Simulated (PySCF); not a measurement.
# Static response to an electric field

Species: Pd(AsH3)2(CO)2, C2H6As2O2Pd (singlet state).
Cartesian coordinates in Å at the PBE0-D3(BJ)/def2-SVP level; atoms count from 1:
```xyz
13
C2H6As2O2Pd angstrom
Pd    -0.7013    0.0044   -0.4535
As    -0.4431    0.0001    2.0607
H      0.2359   -1.1281    2.8196
H     -1.6764    0.0168    2.9451
H      0.2723    1.1010    2.8266
As     1.7136   -0.0032   -1.1794
H      2.6712   -1.1354   -0.8455
H      2.6999    1.0932   -0.8112
H      2.0549    0.0133   -2.6579
C     -1.4758    1.7054   -1.0025
O     -1.9400    2.6860   -1.3588
C     -1.4645   -1.7080   -0.9869
O     -1.9161   -2.6975   -1.3341
```

Level: CAM-B3LYP/def2-SVPD (PySCF), static field, nuclei fixed, core orbitals frozen in the response. The polarisability tensor in these axes (au):

```
x   135.45  -0.20  -2.39
y    -0.20 133.92  -0.18
z    -2.39  -0.18 138.01
```

Problem. Give the principal values, the mean and the anisotropy Δα = √{½[(α1 − α2)² + (α2 − α3)² + (α1 − α3)²]}.

Solution. Principal values 133.70, 134.24 and 139.44 au; mean 135.79 au = 20.12 Å³ = 22.39 × 10⁻⁴⁰ C²·m²/J; Δα = 5.49 au (4 % of the mean).

Problem. What is the dipole moment, and where does it point?

Solution. (2.57, -0.01, 1.75) D, 3.11 D in size, pointing from the negative to the positive side. Measured along this direction, the outermost atoms are O11 and O13 at the negative end and H5, H3, H8 and H7 at the positive end.

Problem. Estimate the molar refractivity from the static electronic polarisability.

Solution. Lorentz–Lorenz: R = (4π/3)N_A α = 2.5225 cm³/(mol·Å³) × 20.12 Å³ = 50.8 cm³/mol, in the limit of long wavelengths.

Problem. Form Σ f/ω² (atomic units) for the 10 lowest TDDFT singlets, given as eV and f, and set it beside the mean polarisability, which is this sum over all singlets: 4.24, 0.0399; 4.54, 0.0009; 4.55, 0.0185; 4.81, 0.1223; 4.92, 0.1361; 5.03, 0.0052; 5.19, 0.0011; 5.24, 0.0006; 5.29, 0.0056; 5.51, 0.0111.

Solution. They add up to 11.04 au, 8.1 % of the 135.79 au; the largest single term is 4.17 au, from the state at 4.92 eV. Terms in order: 1.64, 0.03, 0.66, 3.92, 4.17, 0.15, 0.03, 0.02, 0.15, 0.27 au. Higher excitations give the rest. The strengths listed sum to 0.341.

Problem. What would n − 1 = 2πNα be for an ideal gas of these molecules at 298.15 K and 1 atm, electronic part alone?

Solution. N = p/kT = 2.4615 × 10¹⁹ cm⁻³, so n − 1 = 2π × N × 20.12 × 10⁻²⁴ cm³ = 3112 × 10⁻⁶ at long wavelengths, for an ideal gas.

Problem. How large is μ²/3kT at 500 K beside α?

Solution. In Gaussian units μ²/3kT = 46.62 Å³ against 20.12 Å³, a ratio of 2.32; the Debye molar polarisation (4π/3)N_A(α + μ²/3kT) is 168.4 cm³/mol, leaving out the vibrational part.

Isolated species at its PBE0-D3(BJ)/def2-SVP geometry, gas phase. Atoms past krypton carry effective core potentials; spin–orbit coupling is left out. The calculation is non-relativistic apart from the core potentials, for arsenic too.

Time and hardware: the TDDFT CAM-B3LYP/def2-SVPD run behind this (13 atoms in its input) took 4.3 min of wall time on one thread of AMD EPYC 9B45, with a peak memory of 1.7 GiB. The host was shared with other jobs.
